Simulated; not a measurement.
Species: Cf4+. Configuration: [Rn] 5f8. All-electron calculation, scalar-relativistic Kohn-Sham, BLYP, spin-polarised, spherical densities, finite nucleus; open shells are filled with parallel spins first (spin-orbit coupling, left out, can overturn this in heavy ions); Fermi nuclear charge, rms radius 5.84 fm (estimated from 0.836 A^(1/3) + 0.57 fm). Program: a radial shooting solver on a logarithmic mesh with Libxc functionals.

Local quantities along the radius. ELF = 1/(1 + alpha^2) is the electron localisation function; alpha = (tau - tau_W)/tau_unif compares the Pauli kinetic energy density with that of the uniform gas (summed over spins); r v_xc is r times the local exchange-correlation potential of spin up (hartree bohr). tau is taken from the large components.

r (bohr)     ELF    alpha   r v_xc
0.0005893  1.000  0.01576  -0.1444
0.0006805  1.000  0.01668  -0.1527
0.0007923  1.000  0.01784  -0.1626
0.000915   1.000  0.01915  -0.1733
0.001057   1.000  0.02070  -0.1853
0.00122    0.999  0.02258  -0.1988
0.001421   0.999  0.02500  -0.2147
0.001641   0.999  0.02784  -0.2313
0.001895   0.999  0.03139  -0.2496
0.002188   0.999  0.03589  -0.2694
0.002527   0.998  0.04167  -0.2907
0.002942   0.998  0.04972  -0.3146
0.003398   0.996  0.05998  -0.3383
0.003924   0.995  0.07399  -0.3627
0.004532   0.991  0.09352  -0.3873
0.005276   0.985   0.1233  -0.4128
0.006093   0.974   0.1649  -0.4360
0.007037   0.951   0.2271  -0.4573
0.008126   0.907   0.3209  -0.4763
0.009385   0.824   0.4620  -0.4924
0.01093    0.684   0.6797  -0.5066
0.01262    0.526   0.9499  -0.5182
0.01457    0.398    1.229  -0.5302
0.01683    0.339    1.397  -0.5472
0.01959    0.357    1.343  -0.5810
0.02263    0.445    1.118  -0.6362
0.02613    0.572   0.8655  -0.7068
0.03018    0.683   0.6816  -0.7771
0.03485    0.741   0.5914  -0.8355
0.04057    0.735   0.6009  -0.8775
0.04686    0.654   0.7268  -0.8964
0.05412    0.507   0.9854  -0.8995
0.0625     0.377    1.284  -0.9014
0.07276    0.361    1.332  -0.9379
0.08403    0.471    1.060   -1.035
0.09704    0.621   0.7807   -1.148
0.1121     0.700   0.6552   -1.223
0.1294     0.664   0.7115   -1.240
0.1507     0.489    1.023   -1.204
0.174      0.329    1.427   -1.166
0.201      0.359    1.335   -1.220
0.2321     0.549   0.9070   -1.379
0.2702     0.696   0.6609   -1.495
0.312      0.701   0.6526   -1.499
0.3604     0.573   0.8634   -1.410
0.4162     0.365    1.319   -1.287
0.4806     0.307    1.502   -1.230
0.5595     0.479    1.042   -1.333
0.6462     0.629   0.7681   -1.431
0.7463     0.621   0.7808   -1.448
0.8619     0.525   0.9503   -1.412
1.003      0.445    1.117   -1.361
1.159      0.458    1.087   -1.321
1.338      0.530   0.9419   -1.275
1.546      0.580   0.8518   -1.192
1.785      0.556   0.8938   -1.063
2.078      0.433    1.143  -0.8905
2.4        0.249    1.737  -0.7272
2.771      0.091    3.160  -0.6137
3.201      0.020    6.960  -0.5701
3.726      0.002    20.33  -0.4507
4.303      0.000    73.02  -0.2430
4.97       0.000    345.5  -0.1715

On this mesh the ELF has minima near r = 0.017, 0.073, 0.17, 0.48, 1.0 bohr, which separate the shells, and maxima near 0.035 (0.74), 0.11 (0.70), 0.31 (0.70), 0.65 (0.63), 1.5 (0.58).

Self-consistent cycle (total energy in hartree, residual of the potential): 1: -32872.70081, 3e+01; 2: -32905.42028, 1e+01; 3: -32911.82773, 2e+00; 4: -32911.11189, 1e+00; 5: -32911.35304, 3e-01; 6: -32911.38204, 7e-02; 7: -32911.38391, 3e-03; 8: -32911.38392, 3e-03; 9: -32911.38395, 2e-04; 10: -32911.38395, 1e-04; 11: -32911.38395, 3e-05; 12: -32911.38395, 5e-06; 13: -32911.38395, 7e-08; 14: -32911.38395, 2e-08; 15: -32911.38395, 8e-09.

The run behind this took 0.37 s of wall time on one thread (processor not recorded).
